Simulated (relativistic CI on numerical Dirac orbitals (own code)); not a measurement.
Radial Dirac CI calculation of Pm XLIX.

Command:

```sh
python run_levels.py task.json out
```

Input:

```
atom Pm  Z=61  charge=48  electrons=13
nucleus A=145  rms_radius_fm=4.9620
hamiltonian dirac-coulomb  breit=on  qed=on  c_scale=1
orbitals kli  potential=per-configuration
slater_scale 0.6
correlation none
mixing on
grid step=0.0125 r_max=2.7
scf mixing=0.4 start=green max_iterations=150 tolerance=2e-08 node_fill=0.05
configurations
  [Ne] 3s2 3p
  [Ne] 3s 3p2
  [Ne] 3s2 3d
  [Ne] 3p3
  [Ne] 3s 3p 3d
end
```

Output:

```
SCF 1: [Ne] 3s2 3p
 iter      energy (Ha)   residual   last orbital (Ha)
    1     -7696.641496   4.33e+00   -183.58347
    2     -7713.594731   2.56e+00   -168.14552
    3     -7722.621893   5.74e-02   -147.89165
    4     -7722.625058   1.49e-02   -147.84894
    5     -7722.626067   2.09e-04   -147.72845
    6     -7722.626076   3.50e-05   -147.72909
    7     -7722.626077   7.06e-07   -147.72920
    8     -7722.626077   4.13e-09   -147.72919
SCF 2: [Ne] 3s 3p2
 iter      energy (Ha)   residual   last orbital (Ha)
    1     -7687.820939   4.36e+00   -183.58347
    2     -7705.258434   2.58e+00   -167.98505
    3     -7714.504811   5.71e-02   -147.56580
    4     -7714.508847   1.90e-02   -147.52908
    5     -7714.510268   2.55e-04   -147.40576
    6     -7714.510260   1.47e-05   -147.40716
    7     -7714.510261   1.24e-06   -147.40705
    8     -7714.510261   3.63e-09   -147.40704
SCF 3: [Ne] 3s2 3d
 iter      energy (Ha)   residual   last orbital (Ha)
    1     -7686.697402   4.35e+00   -180.38012
    2     -7704.258833   2.58e+00   -162.91723
    3     -7713.587727   5.71e-02   -140.28313
    4     -7713.592105   1.76e-02   -140.20455
    5     -7713.593336   5.14e-04   -140.04944
    6     -7713.593369   4.48e-05   -140.05454
    7     -7713.593372   1.08e-06   -140.05453
    8     -7713.593372   1.85e-08   -140.05452
SCF 4: [Ne] 3p3
 iter      energy (Ha)   residual   last orbital (Ha)
    1     -7678.246321   4.40e+00   -183.58347
    2     -7696.213390   2.60e+00   -167.82830
    3     -7705.703987   5.81e-02   -147.24469
    4     -7705.709310   2.02e-02   -147.21747
      ... 4 steps not shown
SCF 5: [Ne] 3s 3p 3d
 iter      energy (Ha)   residual   last orbital (Ha)
    1     -7678.180847   4.37e+00   -180.38012
    2     -7696.225198   2.59e+00   -162.88106
    3     -7705.759946   6.04e-02   -140.22400
    4     -7705.767359   1.77e-02   -140.16619
    5     -7705.768357   3.06e-04   -140.01616
    6     -7705.768367   3.02e-05   -140.01904
    7     -7705.768368   1.30e-06   -140.01922
    8     -7705.768368   1.02e-08   -140.01921
orbital energies (Ha): 1s -1778.8648  2s -388.7910  2p1/2 -376.2887  2p3/2 -355.0364  3s -157.7544  3p1/2 -153.2555  3p3/2 -147.7292
configuration averages (Ha): Dirac-Coulomb, Breit, QED
  3s2 3p                       -7722.626077    7.264658    5.854815
  3s 3p2                       -7714.510261    7.290591    5.773448
  3s2 3d                       -7713.593372    7.184369    5.846437
  3p3                          -7705.710659    7.319981    5.692159
  3s 3p 3d                     -7705.768368    7.209246    5.765205
levels: no., configuration, term, J, E (cm-1), weight
   1 3s2 3p                 2P*  1/2              0.0  1.00
   2 3s 3p2                 4P   1/2         997239.9  0.54
   3 3s2 3p                 2P*  3/2        1183804.2  0.99
   4 3s 3p2                 4P   3/2        2059259.9  0.90
   5 3s 3p2                 2D   5/2        2134211.3  0.60
   6 3s 3p2                 2D   3/2        2243191.0  0.61
   7 3s 3p2                 2P   1/2        2262985.3  0.70
   8 3s2 3d                 2D   3/2        2624310.3  0.94
   9 3s2 3d                 2D   5/2        2872480.0  0.96
  10 3p3                    2P*  3/2        3277468.0  0.42
  11 3s 3p2                 4P   5/2        3296947.9  0.57
  12 3s 3p 3d               4F*  3/2        3406661.4  0.77
  13 3s 3p2                 2S   1/2        3447445.9  0.69
  14 3s 3p 3d               4F*  5/2        3466317.4  0.45
lowest total energy -7713.168867 Ha
end: converged
```

Against the reference input this run has: Slater scale 0.6. The reference run ends at -7713.261442 Ha with Breit and QED terms.

Run time about 0.18 s of CPU on one thread of Neoverse-N1 (shared host).
